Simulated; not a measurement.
C2H7AlBF (`CB(F)[CH2][AlH2]`). Total charge 0; spin multiplicity 1.

```xyz
12

C    -0.631    0.317   -1.692
B    -0.872    0.257   -0.146
F    -1.715    1.172    0.367
C    -0.200   -0.721    0.833
Al    1.516    0.002    1.453
H     0.224   -0.272   -2.027
H    -1.520   -0.075   -2.201
H    -0.513    1.347   -2.041
H     0.085   -1.653    0.332
H    -0.800   -0.921    1.725
H     1.709    0.413    2.972
H     2.718    0.135    0.425
```

(1) List the harmonic frequencies (cm⁻¹, unscaled) at PBE0-D4/def2-TZVP. (An estimate is asked.)

(2) Is this a minimum?

(3) Give the ideal-gas thermochemistry at 298.15 K and 1 bar (rigid rotor, harmonic oscillator; point group C1, symmetry number 1).

(4) Rotational constants (cm⁻¹)?

Answers

(1) The calculation gave: 57, 65, 71, 112, 309, 396, 436, 474, 551, 621, 731, 763, 789, 843, 872, 939, 967, 1198, 1290, 1352, 1405, 1451, 1458, 1920, 1930, 3038, 3048, 3103, 3128, 3141.

(2) Yes, all 30 modes are real.

(3) Zero-point energy 218.1 kJ/mol; H(298) − E = 241.8 kJ/mol; entropy 371.8 J/(mol·K), of which translation 164.7, rotation 112.9, vibration 94.2; G(298) − E = 130.9 kJ/mol. Modes under 100 cm⁻¹ are hindered rotations or soft bends, so the harmonic entropy is rough.

(4) 0.2032, 0.07173, 0.06192.

Wall-clock times of runs on this molecule (12 atoms): PBE0-D4/def2-TZVP relaxation, 40 s; PBE0-D4/def2-TZVP vibrational analysis, 2.1 min. They ran on 4 threads of AMD EPYC 7B13. The hosts were shared, and the program was a development build.
